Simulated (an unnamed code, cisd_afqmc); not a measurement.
Species: CH4N, charge 0, doublet.
wB97X-D3(BJ)/def2-SVP geometry:
```xyz
6

C     -0.3158    -0.1106    -0.6013
N      0.2723     0.2412     0.4738
H      1.2849     0.0912     0.4193
H     -1.4105    -0.0194    -0.6667
H      0.2020    -0.5225    -1.4849
H     -0.0877    -0.5736     2.0243
```
Charge 0, spin multiplicity 2.

Total energies in cc-pVDZ, 13 correlated electrons, 2 frozen orbitals. Open shells are spin-unrestricted; no spin-orbit coupling. Correlated methods leave the cores frozen. No relativity. AFQMC is phaseless with a CISD trial state; ± is one standard error, without the phaseless bias. Outlying blocks are dropped, and bars are widened where a walk drifts. Over all cases where full CI ran beside it in this data, AFQMC minus full CI had a median of +0.1 mEh and passed +0.4 mEh in a tenth of the cases. The UHF reference of CH4N (saddle point or complex, doublet) is spin-contaminated (<S^2> up to 0.16 over the pure value in the sets run).

| method | program | energy (Eh) | minus AFQMC/CISD (mEh) |
|---|---|---|---|
| HF | unnamed code | -94.52627 | 342.1 ± 0.3 |
| MP2 | unnamed code | -94.82079 | 47.6 ± 0.3 |
| CCSD | unnamed code | -94.85586 | 12.5 ± 0.3 |
| CCSD(T) | unnamed code | -94.86676 | 1.6 ± 0.3 |
| AFQMC/CISD | cisd_afqmc | -94.8684 ± 0.0003 | 0.0 |

The unnamed code is a program for electronic structure.
